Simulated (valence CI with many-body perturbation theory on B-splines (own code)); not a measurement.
**Mc⁸²⁺: electric-dipole lines**

Computed by configuration interaction combined with many-body perturbation theory (CI+MBPT): five valence electrons over a frozen Dirac-Fock core [Ar] 3d10, radial functions for each j: 11 s, 11 p, 10 d, 8 f, 5 g, 2 h, with the one-electron correlation potential Σ1, the two-electron term Σ2, the three-electron term Σ3, Breit, model QED; selected CI, second order for the rest, scaled by the run's own slope (own B-spline code, finite nucleus).

The last digits are not significant, and no measured levels were compared; by estimate large intervals hold to a few tenths of a per cent, small ones and those within an open d or f shell to about a per cent. Among the levels kept, up to 2300 cm⁻¹ of a level comes from second order outside the variational space, and about a tenth of that is noise between levels of different J, which matters for small intervals. The start configuration was taken from a lighter ion of the sequence.

Lines 201 to 250 of 600 in falling wavelength, among levels below 2620.3 eV, chosen from the strongest by gf and those to the six lowest levels. Wavelengths and rates use the calculated energies. Electric multipoles are in the length gauge, E1 and E2 with the static RPA response of the core. Weak lines are less certain than strong ones. Lines between different terms over intervals too small for the method are left out, as are lines whose strength nearly cancels. Where a level lies close to another of its J and parity, the split of strength between their lines is uncertain. The highest levels of a list are the least certain.

Levels are named by their leading jj configuration (3d3/2^4 stands for four electrons in 3d with j = 3/2), which in mixed levels can hold well under half, so a name can repeat and another be missing. Letters in brackets count levels of one name in rising energy.

| λ vac (nm) | Upper | Lower | A (s⁻¹) | S (a.u.) |
| --- | --- | --- | --- | --- |
| 3.082 | (4s^2 4p1/2 4p3/2 4f7/2) J=7/2 [b] | (4s^2 4p1/2 4p3/2 4d5/2) J=5/2 [a] | 2.92e+11 | 3.38e-02 |
| 3.081 | (4s 4p1/2^2 4d3/2 4f7/2) J=9/2 [a] | (4s 4p1/2^2 4d3/2 4d5/2) J=7/2 [a] | 5.55e+11 | 8.01e-02 |
| 3.078 | (4s^2 4p1/2 4d3/2 4f7/2) J=5/2 [b] | (4s^2 4p1/2 4p3/2 4f5/2) J=3/2 [b] | 1.41e+11 | 1.22e-02 |
| 3.077 | (4s^2 4p1/2 4d3/2 4f7/2) J=5/2 [a] | (4s^2 4p1/2 4d3/2 4d5/2) J=5/2 [a] | 3.01e+11 | 2.60e-02 |
| 3.076 | (4s^2 4p1/2 4d5/2 4f7/2) J=7/2 [b] | (4s^2 4p1/2 4d5/2^2) J=9/2 | 9.98e+10 | 1.15e-02 |
| 3.076 | (4s 4p1/2^2 4p3/2 4f7/2) J=7/2 [b] | (4s 4p1/2^2 4p3/2 4d5/2) J=7/2 [b] | 8.12e+10 | 9.34e-03 |
| 3.075 | (4s^2 4p1/2 4d5/2 4f7/2) J=11/2 [b] | (4s^2 4p1/2 4d5/2^2) J=9/2 | 1.78e+12 | 3.06e-01 |
| 3.073 | (4s 4p1/2^2 4d3/2 4f7/2) J=3/2 | (4s 4p1/2^2 4p3/2 4f5/2) J=3/2 [a] | 1.62e+11 | 9.27e-03 |
| 3.072 | (4s 4p1/2^2 4p3/2 4f7/2) J=9/2 [b] | (4s 4p1/2^2 4p3/2 4d5/2) J=7/2 [b] | 6.83e+11 | 9.78e-02 |
| 3.066 | (4s 4p1/2^2 4p3/2 4f7/2) J=3/2 | (4s 4p1/2^2 4p3/2 4d5/2) J=3/2 [a] | 3.14e+11 | 1.79e-02 |
| 3.061 | (4s^2 4p1/2 4d3/2 4f7/2) J=11/2 | (4s^2 4p1/2 4d3/2 4d5/2) J=9/2 | 5.87e+11 | 9.96e-02 |
| 3.060 | (4s 4p1/2^2 4p3/2 4f7/2) J=5/2 [a] | (4s 4p1/2^2 4p3/2 4d5/2) J=5/2 [a] | 2.46e+11 | 2.09e-02 |
| 3.059 | (4s^2 4p1/2 4d3/2 4f7/2) J=7/2 [b] | (4s^2 4p1/2 4p3/2 4f5/2) J=5/2 [b] | 3.16e+11 | 3.57e-02 |
| 3.056 | (4s^2 4p1/2 4d5/2 4f7/2) J=9/2 [b] | (4s^2 4p1/2 4d5/2^2) J=7/2 | 2.11e+12 | 2.98e-01 |
| 3.055 | (4s 4p1/2^2 4d3/2 4f7/2) J=5/2 [a] | (4s 4p1/2^2 4d3/2 4d5/2) J=5/2 [a] | 8.90e+10 | 7.52e-03 |
| 3.051 | (4s^2 4p1/2 4d5/2 4f7/2) J=5/2 [b] | (4s^2 4p1/2 4d5/2^2) J=7/2 | 9.02e+10 | 7.58e-03 |
| 3.033 | (4s^2 4p1/2 4p3/2 4f7/2) J=11/2 | (4s^2 4p1/2 4p3/2 4d5/2) J=9/2 | 9.17e+11 | 1.52e-01 |
| 3.032 | (4s 4p1/2^2 4d3/2 4f7/2) J=11/2 | (4s 4p1/2^2 4d3/2 4d5/2) J=9/2 | 5.12e+11 | 8.44e-02 |
| 3.019 | (4s^2 4p1/2 4p3/2 4f7/2) J=9/2 [b] | (4s^2 4p1/2 4p3/2 4d5/2) J=9/2 | 2.21e+11 | 3.00e-02 |
| 3.017 | (4s 4p1/2^2 4p3/2 4f7/2) J=11/2 | (4s 4p1/2^2 4p3/2 4d5/2) J=9/2 | 8.45e+11 | 1.38e-01 |
| 3.015 | (4s^2 4p1/2 4d3/2 4f7/2) J=9/2 [b] | (4s^2 4p1/2 4p3/2 4f5/2) J=7/2 [b] | 5.08e+11 | 6.87e-02 |
| 3.014 | (4s^2 4p1/2 4d5/2 4f7/2) J=3/2 [b] | (4s^2 4p1/2 4d5/2^2) J=5/2 | 2.57e+11 | 1.39e-02 |
| 3.012 | (4s^2 4p1/2 4p3/2 4f7/2) J=9/2 [a] | (4s^2 4p1/2 4p3/2 4d5/2) J=7/2 [a] | 1.04e+12 | 1.40e-01 |
| 2.999 | (4s 4p1/2^2 4d3/2 4f7/2) J=7/2 [b] | (4s 4p1/2^2 4d3/2 4d5/2) J=7/2 [a] | 8.73e+10 | 9.30e-03 |
| 2.997 | (4s^2 4p1/2 4p3/2 4f7/2) J=5/2 [b] | (4s^2 4p1/2 4p3/2 4d5/2) J=5/2 [a] | 2.95e+11 | 2.35e-02 |
| 2.994 | (4s^2 4p1/2 4p3/2 4f7/2) J=7/2 [a] | (4s^2 4p1/2 4p3/2 4d5/2) J=7/2 [a] | 1.24e+11 | 1.31e-02 |
| 2.989 | (4s 4p1/2^2 4p3/2 4f7/2) J=9/2 [b] | (4s 4p1/2^2 4p3/2 4d5/2) J=7/2 [a] | 2.12e+11 | 2.80e-02 |
| 2.976 | (4s 4p1/2^2 4p3/2 4f7/2) J=9/2 [a] | (4s 4p1/2^2 4p3/2 4d5/2) J=9/2 | 2.09e+11 | 2.72e-02 |
| 2.957 | (4s^2 4p1/2 4p3/2 4f7/2) J=3/2 | (4s^2 4p1/2 4p3/2 4d5/2) J=3/2 [a] | 2.54e+11 | 1.30e-02 |
| 2.956 | (4s^2 4p1/2 4p3/2 4f7/2) J=7/2 [b] | (4s^2 4p1/2 4p3/2 4d5/2) J=7/2 [a] | 8.23e+10 | 8.39e-03 |
| 2.629 | (4s^2 4p1/2 4d5/2 4f5/2) J=9/2 [b] | (4s^2 4p1/2 4p3/2 4f7/2) J=7/2 [a] | 1.29e+11 | 1.16e-02 |
| 2.506 | (4s 4p1/2^2 4d5/2^2) J=5/2 | (4s 4p1/2^2 4p3/2 4d5/2) J=3/2 [b] | 7.23e+11 | 3.37e-02 |
| 2.499 | (4s 4p1/2^2 4d3/2 4d5/2) J=7/2 [b] | (4s 4p1/2^2 4p3/2 4d3/2) J=5/2 [b] | 4.25e+11 | 2.62e-02 |
| 2.493 | (4s^2 4p1/2 4d5/2 4f5/2) J=9/2 [a] | (4s^2 4p1/2 4p3/2 4f5/2) J=9/2 | 1.57e+11 | 1.20e-02 |
| 2.491 | (4s^2 4p1/2 4d3/2 4f7/2) J=5/2 [b] | (4s 4p1/2^2 4p3/2 4d5/2) J=3/2 [b] | 2.25e+11 | 1.03e-02 |
| 2.489 | (4s^2 4p1/2 4d5/2 4f5/2) J=7/2 [a] | (4s^2 4p1/2 4p3/2 4f5/2) J=9/2 | 1.40e+11 | 8.55e-03 |
| 2.489 | (4s 4p1/2^2 4p3/2 4d5/2) J=3/2 [a] | (4s 4p1/2^2 4p3/2^2) J=3/2 | 1.07e+12 | 3.24e-02 |
| 2.488 | (4s^2 4p1/2 4d5/2 4f5/2) J=5/2 [b] | (4s^2 4p1/2 4d3/2 4d5/2) J=7/2 [b] | 1.52e+11 | 6.93e-03 |
| 2.482 | (4s 4p1/2^2 4p3/2 4d5/2) J=3/2 [a] | (4s 4p1/2^2 4p3/2^2) J=1/2 | 2.47e+11 | 7.47e-03 |
| 2.481 | (4s^2 4p1/2 4d3/2 4f5/2) J=3/2 [a] | (4s^2 4p1/2 4d3/2^2) J=3/2 | 5.73e+11 | 1.73e-02 |
| 2.480 | (4s^2 4p1/2 4d5/2 4f7/2) J=11/2 [a] | (4s^2 4p1/2 4p3/2 4f7/2) J=9/2 [b] | 1.78e+11 | 1.61e-02 |
| 2.478 | (4s 4p1/2^2 4d5/2^2) J=9/2 | (4s 4p1/2^2 4p3/2 4d5/2) J=7/2 [b] | 1.35e+12 | 1.01e-01 |
| 2.475 | (4s 4p1/2^2 4d3/2 4d5/2) J=5/2 [b] | (4s 4p1/2^2 4p3/2 4d3/2) J=5/2 [b] | 5.57e+11 | 2.50e-02 |
| 2.470 | (4s^2 4p1/2 4d5/2 4f7/2) J=11/2 [a] | (4s^2 4p1/2 4p3/2 4f7/2) J=11/2 | 6.88e+10 | 6.14e-03 |
| 2.466 | (4s 4p1/2^2 4d5/2^2) J=7/2 | (4s 4p1/2^2 4p3/2 4d5/2) J=5/2 [b] | 3.83e+12 | 2.27e-01 |
| 2.464 | (4s^2 4p1/2 4d5/2^2) J=3/2 | (4s^2 4p1/2 4p3/2 4d5/2) J=1/2 | 1.44e+12 | 4.25e-02 |
| 2.464 | (4s 4p1/2^2 4d5/2^2) J=3/2 | (4s 4p1/2^2 4p3/2 4d5/2) J=5/2 [b] | 6.66e+11 | 1.97e-02 |
| 2.461 | (4s^2 4p1/2 4d5/2 4f5/2) J=9/2 [b] | (4s^2 4p1/2 4d3/2 4d5/2) J=7/2 [b] | 4.08e+12 | 3.01e-01 |
| 2.461 | (4s 4p1/2^2 4d3/2 4d5/2) J=7/2 [a] | (4s 4p1/2^2 4p3/2 4d3/2) J=7/2 | 4.07e+11 | 2.40e-02 |
| 2.459 | (4s^2 4p1/2 4d5/2^2) J=7/2 | (4s^2 4p1/2 4p3/2 4d5/2) J=7/2 [b] | 2.03e+11 | 1.19e-02 |

The calculation behind this took 4.6 min (wall time) on one thread of Arm Neoverse V1. The host was shared with other jobs, which can slow a run.
